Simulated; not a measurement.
Reactions of FH5HfN2O (`[NH2][Hf]([NH2])([OH])[F]`).

Computed with an electronic-structure code on PBE0-D4/def2-TZVP structures; ΔE is electronic, products minus reactants. CCSD(T)/CBS is the MP2 limit (def2-TZVPP, def2-QZVPP) plus CCSD(T) − MP2 in def2-TZVPP, frozen cores. This one scheme is used for every species. DFT in def2-TZVPP. Elements past krypton have def2 core potentials. For Hf outer-core shells are correlated without core-valence functions, which leaves a few kJ/mol of doubt a bond. Each species was taken in one conformer, which may not be the lowest.

```csv
reaction,CCSD/CBS(def2) (kJ/mol),PBE-D4 (kJ/mol)
`[NH2][Hf]([NH2])([OH])[F]` + H₂O → `[NH2][Hf]([NH2])([OH])[OH]` + H–F,52,61
`[NH2][Hf]([NH2])([OH])[F]` + H₂O → `[NH2][Hf]([OH])([OH])[F]` + NH₃,-68,-65
`[NH2][Hf]([NH2])([OH])[F]` + HCl → `[NH2][Hf]([NH2])([F])[Cl]` + H₂O,-40,-40
`[NH2][Hf]([NH2])([OH])[F]` + NH₃ → `[NH2][Hf]([NH2])([NH2])[F]` + H₂O,66,66
`[NH2][Hf]([NH2])([OH])[F]` + HCl → `[NH2][Hf]([NH2])([OH])[Cl]` + H–F,6,12
`[NH2][Hf]([NH2])([OH])[F]` + H–F → `[NH2][Hf]([NH2])([F])[F]` + H₂O,-48,-56
`[NH2][Hf]([NH2])([OH])[F]` + dimethylamine → `C[N](C)[Hf]([NH2])([NH2])[F]` + H₂O,65,61
```

Problem. Give the CCSD(T)/CBS values in the same order. (Estimate.)

Solution. Computed: 52, -67, -41, 65, 4, -48, 59 kJ/mol.

Largest T1 diagnostic: 0.015, for `[NH2][Hf]([NH2])([F])[F]`.

Wall times of runs on species here (2 to 11 atoms): CCSD(T)/def2-QZVPP single point (4 runs), 0.75 to 10 s each on 2 threads; PBE0-D4/def2-TZVP vibrational analysis (11 runs), 0.8 s to 5.2 min each on 2 to 4 threads. They ran on various AMD EPYC, Arm Neoverse and Intel Xeon processors (where recorded). Some hosts were shared with other jobs. The program was a development build.
